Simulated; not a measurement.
The numbers below are computed, except where a source is named.
Species: Fm99+. Configuration: 1s1. Code: a radial shooting solver on a logarithmic mesh with Libxc functionals. Model: scalar-relativistic Kohn-Sham, PBEsol, spin-polarised, spherical densities, finite nucleus; open shells are filled with parallel spins first (spin-orbit coupling, left out, can overturn this in heavy ions); Fermi nuclear charge, rms radius 5.89 fm (estimated from 0.836 A^(1/3) + 0.57 fm).

Normalised radial functions P(r) = r R(r), r in bohr:

r	1s up
0.0007179	3.1230
0.0007777	3.2820
0.0008358	3.4303
0.0008982	3.5837
0.0009653	3.7419
0.001037	3.9049
0.001115	4.0727
0.001198	4.2450
0.001287	4.4218
0.001384	4.6027
0.001487	4.7874
0.001611	4.9966
0.001731	5.1880
0.00186	5.3818
0.001999	5.5774
0.002148	5.7739
0.002309	5.9706
0.002481	6.1666
0.002666	6.3607
0.002865	6.5518
0.003079	6.7385
0.003309	6.9194
0.003585	7.1117
0.003852	7.2751
0.00414	7.4273
0.004449	7.5664
0.004781	7.6903
0.005138	7.7969
0.005521	7.8839
0.005934	7.9490
0.006377	7.9901
0.006853	8.0050
0.007423	7.9880
0.007978	7.9406
0.008573	7.8609
0.009213	7.7476
0.009901	7.5995
0.01064	7.4162
0.01143	7.1975
0.01229	6.9440
0.01321	6.6570
0.01419	6.3385
0.01525	5.9909
0.01652	5.5752
0.01775	5.1789
0.01908	4.7668
0.0205	4.3444
0.02204	3.9177
0.02368	3.4928
0.02545	3.0762
0.02735	2.6738
0.02939	2.2914
0.03158	1.9341
0.03421	1.5716
0.03677	1.2798
0.03951	1.0225
0.04246	0.8004
0.04563	0.6129
0.04904	0.4584

1s up: eigenvalue -160317 eV, 0 radial nodes, <r> = 0.0119 bohr, 90 % of the charge inside 0.0222 bohr.

Time and hardware: the run behind this needed 0.03 s on one thread (processor not recorded).
